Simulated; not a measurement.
Results of a calculation; reference values are marked as such.
W3+, configuration [Kr] 4d10 4f14 5s1 5p6 5d4 (not the ground configuration). Code: a radial shooting solver on a logarithmic mesh with Libxc functionals. Model: scalar-relativistic Kohn-Sham, r2SCAN, spin-polarised, spherical densities, finite nucleus; open shells are filled with parallel spins first (spin-orbit coupling, left out, can overturn this in heavy ions); meta-GGA in the generalised Kohn-Sham scheme; Fermi nuclear charge, rms radius 5.3658 fm.

Normalised radial functions P(r) = r R(r), r in bohr:

r	5s up	4f up	5d up
0.001049	0.0670	0.0000	0.0000
0.001399	0.0829	0.0000	0.0000
0.001866	0.1014	0.0000	0.0000
0.002468	0.1217	0.0000	0.0001
0.003292	0.1440	0.0000	0.0001
0.004391	0.1656	0.0000	0.0003
0.005857	0.1828	0.0000	0.0006
0.007812	0.1897	0.0000	0.0014
0.01042	0.1780	0.0001	0.0030
0.0139	0.1377	0.0003	0.0063
0.01853	0.0606	0.0008	0.0129
0.02452	-0.0496	0.0022	0.0252
0.03271	-0.1803	0.0058	0.0481
0.04362	-0.2804	0.0152	0.0861
0.05818	-0.2766	0.0374	0.1417
0.0776	-0.1100	0.0868	0.2075
0.1035	0.1837	0.1859	0.2563
0.138	0.4119	0.3611	0.2384
0.1841	0.3124	0.6230	0.1051
0.2436	-0.1391	0.9278	-0.1242
0.3249	-0.5837	1.1999	-0.3459
0.4334	-0.4690	1.3075	-0.3736
0.578	0.2425	1.1885	-0.1201
0.7709	0.9620	0.9070	0.3094
1.028	1.1398	0.5814	0.6953
1.371	0.7980	0.3083	0.8547
1.829	0.3524	0.1297	0.7490
2.42	0.0974	0.0418	0.4902
3.228	0.0137	0.0086	0.2244
4.305	0.0008	0.0010	0.0658
5.742	0.0000	0.0001	0.0108

5s up: eigenvalue -114.51 eV, 4 radial nodes at r = 0.0218, 0.0871, 0.226, 0.531 bohr, <r> = 1.06 bohr, 90 % of the charge inside 1.53 bohr. 4f up: eigenvalue -67.118 eV, 0 radial nodes, <r> = 0.606 bohr, 90 % of the charge inside 1.00 bohr. 5d up: eigenvalue -34.402 eV, 2 radial nodes at r = 0.211, 0.631 bohr, <r> = 1.68 bohr, 90 % of the charge inside 2.53 bohr.

Cost: the calculation behind this took 0.22 s (wall time) on one thread (processor not recorded).
